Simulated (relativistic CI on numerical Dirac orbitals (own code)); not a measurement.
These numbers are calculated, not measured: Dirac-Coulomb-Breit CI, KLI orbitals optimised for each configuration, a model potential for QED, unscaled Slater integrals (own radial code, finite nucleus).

The strongest absorption lines from the ground level of an ion, among the configurations computed and to levels below about 3220 eV (vacuum wavelength in nm, gf): 0.38743 (0.52), 0.39154 (0.72), 0.39443 (1.3), 0.42017 (0.69), 0.43510 (0.68), 0.43679 (0.42), 1.9229 (1.5), 2.0259 (0.52).

Problem. Which ion is it?
A. Cf72+
B. Ra64+
C. Ra62+
D. Bi57+

Solution. C. Ra62+ has 26 electrons and the ground level 3s2 3p6 3d8 3F_4; the strongest line goes to 3s2 3p5 3d9 3D°_3. The pattern of lines fixes the number of electrons, and along that sequence the line energies rise steadily with the charge (about as its square where n changes within one kind of shell, about linearly where n is kept but much faster in heavy ions where fine structure, which grows about as Z⁴, sets the gap, and irregularly where shells cross), which fixes Z. Configurations outside the model, such as inner-shell arrays, can give stronger lines. At this charge energies of transitions that change n are usually good to better than 1 %, and those within a shell (Δn = 0) to a few per cent.

LS names give the leading component of a level, which can be under half, so a name can repeat, a term be missing and a line seem to break the LS rules.

Time and hardware: the calculation behind this took 0.99 s (wall time) on one thread (processor not recorded).
